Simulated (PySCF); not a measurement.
Computed vibrations of [Ra(OH)3]−

[Ra(OH)3]− (singlet). PySCF 2.14.0, RKS PBE0, Ra CRENBL with ECP78, O def2-SVP, H def2-SVP; non-relativistic Hamiltonian with scalar-relativistic core potentials where named; density fitting; no spin-orbit coupling. Central differences of gradients.

```xyz
7

Ra    0.0000    0.0000   -0.0486
O     2.4603    0.0000    0.2045
H     3.4025    0.0000    0.3860
O    -1.2302    2.1307    0.2045
H    -1.7013    2.9467    0.3860
O    -1.2301   -2.1307    0.2045
H    -1.7012   -2.9467    0.3860
```

Run from Python with OMP_NUM_THREADS=2. Where DIIS fails, smearing, a level shift and second-order steps follow.
It took 33 s on 2 threads of Arm Neoverse V1 (shared host).

(1) What are the harmonic wavenumbers and infrared intensities?

(2) Is this a minimum?

Results:

(1) Modes are labelled in C3v; negative numbers are unstable modes, those under 60 cm⁻¹ near the noise; a finer grid moves soft modes by up to 10 cm⁻¹.
| cm⁻¹ | km/mol | symmetry |
| --- | --- | --- |
| 42 | 20.4 | a1 |
| 67 | 1.6 | e |
| 67 | 1.6 | e |
| 218 | 0.0 | a2 |
| 250 | 260.3 | e |
| 250 | 260.3 | e |
| 348 | 20.4 | e |
| 348 | 20.4 | e |
| 365 | 455.4 | a1 |
| 370 | 128.8 | e |
| 370 | 128.8 | e |
| 403 | 14.8 | a1 |
| 3922 | 16.4 | e |
| 3922 | 16.4 | e |
| 3923 | 0.2 | a1 |

(2) Yes, within the noise of the softest modes. Ideal gas at 298.15 K and 1 bar: S = 392.3 J/(mol K), Cp = 119.0 J/(mol K), H − H(0 K) = 25.7 kJ/mol (rigid rotor, harmonic modes, spin degeneracy alone; the modes under 60 cm⁻¹ make these uncertain).
